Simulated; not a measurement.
All-electron atom: neutral roentgenium in [Rn] 5f14 6d10 7s1 (a chosen configuration; the ground configuration is not known). Calculated with a radial shooting solver on a logarithmic mesh with Libxc functionals: scalar-relativistic Kohn-Sham, PBE, spin-polarised, spherical densities, finite nucleus; open shells are filled with parallel spins first (spin-orbit coupling, left out, can overturn this in heavy ions); Fermi nuclear charge, rms radius 6.05 fm (estimated from 0.836 A^(1/3) + 0.57 fm).

Unscreened Slater integrals over Kohn-Sham orbitals (eV). They are taken over the spin-up orbitals.

| integral | value |
|---|---|
| F0(6d,6d) | 13.266 |
| F2(6d,6d) | 6.8652 |
| F4(6d,6d) | 4.5317 |
| F0(6d,7s) | 10.803 |
| G2(6d,7s) | 3.9138 |
| F0(6d,6p) | 15.683 |
| F2(6d,6p) | 7.3960 |
| G1(6d,6p) | 8.1245 |
| G3(6d,6p) | 5.0917 |
| F0(6d,5f) | 16.980 |
| F2(6d,5f) | 4.7615 |
| F4(6d,5f) | 2.3171 |
| G1(6d,5f) | 1.5711 |
| G3(6d,5f) | 1.4079 |
| G5(6d,5f) | 1.1349 |
| F0(7s,7s) | 9.5713 |
| F0(7s,6p) | 11.799 |
| G1(7s,6p) | 1.2571 |
| F0(7s,5f) | 12.330 |
| G3(7s,5f) | 0.46538 |
| F0(6p,6p) | 20.405 |
| F2(6p,6p) | 11.166 |
| F0(6p,5f) | 23.966 |
| F2(6p,5f) | 9.6731 |
| G2(6p,5f) | 4.6602 |
| G4(6p,5f) | 3.7147 |
| F0(5f,5f) | 33.638 |
| F2(5f,5f) | 17.150 |
| F4(5f,5f) | 11.440 |
| F6(5f,5f) | 8.5044 |

Time and hardware: the run behind this took 0.68 s of wall time on one thread of Intel Xeon Platinum 8488C. The host was shared with other jobs.
